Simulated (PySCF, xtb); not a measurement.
C₂H₈FNSi, SMILES F[SiH2][C@@H](C)N.

GFN2-xTB (xtb) at its own geometry gives an orbital gap of 4.68 eV and a dipole moment of 1.79 D.

Geometry: TPSSh-D3(BJ)/def2-SVP. The structure was generated by enumeration; whether it is a known compound was not checked. Other conformers were not sampled.

Problem. What does M06-2X/def2-TZVP in PySCF give? (Estimate from the structure and the level; the computed values follow.)

Solution. gap 9.50 eV (levels -8.50 and 0.99 eV), dipole 2.14 D.
